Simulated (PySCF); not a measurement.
**EPR parameters of C6H6F2N**

Compound: C6H6F2N (doublet state).
Structure used (GFN2-xTB), in Å, numbered top down from 1:
```
atom  x, y, z in Å
C1     2.1688   -0.3565   -0.8297
C2     1.6118    0.0792    0.4560
F3     1.8220    1.4199    0.6747
C4     0.1071   -0.1897    0.3630
C5    -0.2677   -1.5344    0.5660
N6    -0.5592   -2.6291    0.7430
C7    -0.7784    0.7629    0.0529
C8    -2.2445    0.5292   -0.0893
F9    -2.8029    1.4994   -0.8784
H10    2.3299   -1.4001   -1.0075
H11    2.2384    0.3468   -1.6355
H12    2.0367   -0.4556    1.3175
H13   -0.4506    1.7831   -0.0899
H14   -2.4689   -0.4391   -0.5506
H15   -2.7470    0.5919    0.8860
```

The hyperfine couplings belong to this conformer and change with its torsions.

As a line formula: `[CH2][C@H](/C(=C/CF)C#N)F` [radical].

Level of theory: UKS B3LYP, pcH-1 on C F H N, non-relativistic, mean-field spin-orbit, GIAO (PySCF 2.14.0). One conformer (not necessarily the lowest) at the GFN2-xTB geometry, without solvent, vibrations or thermal averaging. A GFN2-xTB geometry isn't a minimum of the functional, and hyperfine couplings can be far from their values at a DFT geometry. No stability test was run, so a lower SCF solution isn't excluded.

```json
{"g1, g2, g3": "2.00209, 2.00262, 2.00273", "g_iso": "2.00248", "Form of g": "rhombic: the two nearest values differ by 17 % of g3 − g1", "⟨S²⟩": "0.7549 (exact 0.7500)", "α and β electrons": "34, 33"}
```

Hyperfine couplings atom by atom, in MHz; T1 to T3 are the principal values of the dipolar part:

```json
{"atom": "C1", "isotope": "13C", "a_iso": "92.7", "T1": "-81.3", "T2": "-80.6", "T3": "161.9", "Mulliken spin population": "1.05"}
{"atom": "C2", "isotope": "13C", "a_iso": "-32.5", "T1": "-2.4", "T2": "-0.4", "T3": "2.8", "Mulliken spin population": "-0.06"}
{"atom": "F3", "isotope": "19F", "a_iso": "19.4", "T1": "-19.4", "T2": "-15.0", "T3": "34.5", "Mulliken spin population": "0.00"}
{"atom": "C4", "isotope": "13C", "a_iso": "74.2", "T1": "-9.9", "T2": "-2.3", "T3": "12.2", "Mulliken spin population": "0.00"}
{"atom": "C5", "isotope": "13C", "a_iso": "0.0", "T1": "-0.9", "T2": "-0.6", "T3": "1.6", "Mulliken spin population": "0.00"}
{"atom": "N6", "isotope": "14N", "a_iso": "-0.1", "T1": "-1.2", "T2": "0.6", "T3": "0.6", "Mulliken spin population": "-0.01"}
{"atom": "C7", "isotope": "13C", "a_iso": "7.1", "T1": "-7.4", "T2": "-6.1", "T3": "13.6", "Mulliken spin population": "0.08"}
{"atom": "C8", "isotope": "13C", "a_iso": "2.4", "T1": "-0.6", "T2": "-0.2", "T3": "0.7", "Mulliken spin population": "0.00"}
{"atom": "F9", "isotope": "19F", "a_iso": "8.3", "T1": "-6.0", "T2": "-4.8", "T3": "10.8", "Mulliken spin population": "0.00"}
{"atom": "H10", "isotope": "1H", "a_iso": "-63.6", "T1": "-38.9", "T2": "-0.8", "T3": "39.8", "Mulliken spin population": "-0.04"}
{"atom": "H11", "isotope": "1H", "a_iso": "-60.5", "T1": "-38.7", "T2": "-0.8", "T3": "39.5", "Mulliken spin population": "-0.04"}
{"atom": "H12", "isotope": "1H", "a_iso": "54.4", "T1": "-5.6", "T2": "-4.3", "T3": "10.0", "Mulliken spin population": "0.02"}
{"atom": "H13", "isotope": "1H", "a_iso": "-2.7", "T1": "-3.0", "T2": "-0.1", "T3": "3.1", "Mulliken spin population": "0.00"}
{"atom": "H14", "isotope": "1H", "a_iso": "5.0", "T1": "-1.1", "T2": "-0.8", "T3": "1.9", "Mulliken spin population": "0.00"}
{"atom": "H15", "isotope": "1H", "a_iso": "8.3", "T1": "-1.1", "T2": "-0.8", "T3": "1.9", "Mulliken spin population": "0.00"}
```

The largest Mulliken spin populations are on C1 (+1.05), C7 (+0.08) and C2 (-0.06). C1 is the only atom above +0.15. The angles at C1 add up to 359.0°, so it is planar; its axial dipolar tensor and the negative couplings of its protons fit spin in a p orbital normal to that plane.

Axes: g3 points within 15° of the C1–C2 bond.

Under fast tumbling the dipolar parts average out, and these isotropic splittings remain (the largest six): 2 × 1H (H10/H11, I = 1/2, 3 lines) with 2.21 mT, 1 × 1H (H12, I = 1/2, 2 lines) with 1.94 mT, 1 × 19F (F3, I = 1/2, 2 lines) with 0.69 mT, 1 × 19F (F9, I = 1/2, 2 lines) with 0.30 mT, 1 × 1H (H15, I = 1/2, 2 lines) with 0.29 mT and 1 × 1H (H14, I = 1/2, 2 lines) with 0.18 mT.

Means are taken over nuclei equivalent by connectivity, which assumes that they swap fast.

The 13C coupling of C1 (92.7 MHz) shows only in satellite lines or after enrichment, since that isotope makes up about 1.07 % of natural carbon.

The run took 68 s (grids of density and orbitals included) on one thread of an Arm Neoverse V2, no GPU, shared host, and the process peaked at 0.97 GiB of memory.
